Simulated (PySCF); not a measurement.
Work out the structure from these simulated measurements.

Elements present: C, Cl, Ge and H. Monoisotopic mass: 163.9448 u.

* Dipole: 2.39 D [CAM-B3LYP/def2-SVPD]
* 1H NMR: chemical shifts (computed TMS as zero) by class: 6.35 (1 H), 6.33 (1 H), 4.48 (1 H), 4.44 (1 H), 4.29 (1 H), 1.99 (1 H), 1.76 (1 H) ppm [GIAO B97-2/pcSseg-2]
* UV, strongest line: among the 10 lowest singlet transitions: S2 at 6.57 eV (189 nm, f = 0.166) [TDDFT CAM-B3LYP/def2-SVPD]
* Valence photoelectron: vertical ionisation energy: 9.55 eV [ΔSCF CAM-B3LYP/def2-SVPD]
* Triplet: lowest triplet excitation (Tamm–Dancoff): 4.17 eV [TDA CAM-B3LYP/def2-SVPD]
* Rotational structure: rotational constants A, B, C: 2.802, 1.577, 1.127 GHz [PBE0-D3(BJ)/def2-SVP]
* 13C NMR: chemical shifts (computed TMS as zero) by class: 144.8 (1 C), 144.7 (1 C), 52.6 (1 C), 16.8 (1 C) ppm [GIAO B97-2/pcSseg-2]
* NMR, other nuclei: isotropic shieldings of nuclei other than C and H, by class: 770 (1 Cl), 1426 (1 Ge) ppm [GIAO B97-2/pcSseg-2]

Electronic properties: PySCF, gas phase, density fitting. Levels stand in brackets. The structure is a single PBE0-D3(BJ)/def2-SVP conformer in the gas phase; no vibrational or solvent corrections. The calculation is non-relativistic and has no spin–orbit coupling, an omission that weighs most on germanium. NMR classes are plain means over equivalent atoms (diastereotopic ones count apart unless rotation or inversion swaps them), as if these changed places fast.

**Question.** Which formula fits the mass and the elements?

**Answer.** C4H7ClGe (calculated 163.9448). No other formula that holds each of these elements comes within 0.0003 u with a fitting electron parity and a possible valence count.

**Question.** Propose a structure and show how it fits.

**Answer.** Numbering: `[Cl:1][C@H:2]1[CH:3]=[CH:4][CH2:5][GeH2:6]1`. 4 carbons fall into 4 classes; from least to most shielded: alkene CH carbon [C4] (144.8 ppm), alkene CH carbon [C3] (144.7 ppm), sp3 C–Cl carbon [C2] (52.6 ppm), ring sp3 carbon bound to germanium [C5] (16.8 ppm). Hydrogen classes from least to most shielded: 1 H on an alkene CH carbon, C4 (6.35 ppm), 1 H on an alkene CH carbon, C3 (6.33 ppm), 1 H on a germanium bonded to 2 C and 2 H, Ge6 (4.48 ppm), 1 H on a germanium bonded to 2 C and 2 H, Ge6 (4.44 ppm), 1 H on an sp3 C–Cl carbon, C2 (4.29 ppm), 1 H on an sp3 carbon bound to germanium, C5 (1.99 ppm), 1 H on an sp3 carbon bound to germanium, C5 (1.76 ppm). The other shieldings belong to: 770 ppm, alkyl chlorine [Cl1]; 1426 ppm, germanium bonded to 2 C and 2 H [Ge6]. The first electron is taken from the HOMO, whose largest Löwdin shares are 0.26 on an alkene CH carbon, 0.24 on an alkene CH carbon, 0.20 on the alkyl chlorine and 0.09 on the sp3 carbon bound to germanium. The optimised geometry has point group C1 and is an asymmetric top. Structure: `Cl[C@H]1C=C[CH2][GeH2]1`. Computed isomers that give other values at the same levels: `C=[CH][GeH]([Cl])[CH]=C` (rotational constant A: 2.557 GHz; this holds for the one conformer computed). The assignments are read from this structure; whether some other isomer fits the data as well wasn't checked. The mirror image fits equally. NMR values of atoms bound to Ge lack the spin–orbit term that these neighbours bring.

Wall times with 13 atoms in the input: B97-2/pcSseg-2 NMR shielding, 80 s; PBE0-D3(BJ)/def2-SVP geometry optimisation (2 runs), 63 to 99 s each; TDDFT CAM-B3LYP/def2-SVPD, 4.3 min. They ran on one thread of Arm Neoverse V1 (where recorded). This isn't a like-for-like benchmark. Some hosts were shared, so the times are rough.
